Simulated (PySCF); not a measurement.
Ge(Cl)2(Vi)2, SMILES C=[CH][Ge]([Cl])([Cl])[CH]=C (C₄H₆Cl₂Ge) (PBE0/def2-SVP optimised geometry):

```
13

C      0.034    -3.399     2.307
C     -0.815    -2.804     1.467
Ge    -0.240    -1.695     0.000
Cl    -0.896    -2.600    -1.856
Cl     1.926    -1.695     0.000
C     -0.859     0.130     0.000
C     -1.585     0.654    -0.990
H      1.119    -3.291     2.198
H     -0.322    -4.022     3.135
H     -1.898    -2.932     1.588
H     -0.585     0.739     0.870
H     -1.863     0.065    -1.871
H     -1.926     1.695    -0.961
```

Calculation: PBE0/def2-TZVP in PySCF.

### Question
What are the frontier orbital energies and the dipole moment?

### Answer
HOMO-2 -8.61 eV, HOMO-1 -8.51 eV, HOMO -8.38 eV, LUMO -1.25 eV, LUMO+1 -0.73 eV; dipole moment 2.93 D.

On the same geometry PBE/def2-TZVP in PySCF gives HOMO-2 -7.34 eV, HOMO-1 -7.28 eV, HOMO -7.20 eV, LUMO -2.20 eV, LUMO+1 -1.74 eV; dipole moment 2.82 D.

Meta-Löwdin charges at PBE0/def2-TZVP: C1 -0.20, C2 -0.33, Ge3 0.90, Cl4 -0.32, Cl5 -0.32, C6 -0.33, C7 -0.20, H8 0.13, H9 0.13, H10 0.14, H11 0.14, H12 0.13, H13 0.13.
